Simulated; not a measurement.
Diborane 1,2-di Me (C2H10B2), relaxed as a singlet with RKS PBE0-D4/def2-SVP, starting from the GFN2-xTB geometry. Force threshold 0.02 eV/Å.

Another isomer (singlet) lies 0.04 eV lower at PBE0-D4/def2-TZVP; other spin states weren't run for this one.

Start:

```xyz
14

B     0.827   -0.484   -0.699
B    -0.797    0.348   -0.807
C     1.587   -0.764    0.679
C    -1.611    0.868    0.467
H     1.350   -0.835   -1.693
H     0.452    0.778   -0.816
H    -1.279    0.513   -1.868
H    -0.422   -0.913   -0.681
H     1.763   -1.830    0.825
H     1.048   -0.406    1.553
H     2.568   -0.291    0.692
H    -2.599    0.414    0.517
H    -1.773    1.944    0.420
H    -1.115    0.660    1.413
```

(1) Estimate the energy that the relaxation releases and the steps that it takes.

(2) Does the start keep its bonding and symmetry?

(3) Predict the relaxed structure.

Results:

(1) 10.6 kJ/mol, in 4 steps; 13 s on 2 threads of Arm Neoverse V1 on a shared host. No frequencies were taken in this run, so the end may be a saddle point.

(2) By distances, no bond broke or formed. The bond that changes most is B1–B2, from 1.83 to 1.79 Å (atoms count from 1). Point group C2v at the start, C2v at the end, both within 0.05 Å.

(3) 
Cartesian coordinates in Å:
```
B 0.8099 -0.4723 -0.6732
B -0.7803 0.3418 -0.7788
C 1.5586 -0.7524 0.6886
C -1.5827 0.8569 0.4799
H 1.2950 -0.8065 -1.7294
H 0.4680 0.8077 -0.8195
H -1.2206 0.4816 -1.8964
H -0.4374 -0.9426 -0.6814
H 1.7432 -1.8336 0.8009
H 1.0239 -0.4038 1.5844
H 2.5522 -0.2744 0.6769
H -2.5791 0.3858 0.5099
H -1.7622 1.9414 0.3933
H -1.0886 0.6703 1.4448
```
Bond lengths: 2 × B–C 1.58 Å; 1 × B–B 1.79 Å; 6 × B–H 1.21 to 1.33 Å; 6 × C–H 1.10 Å.
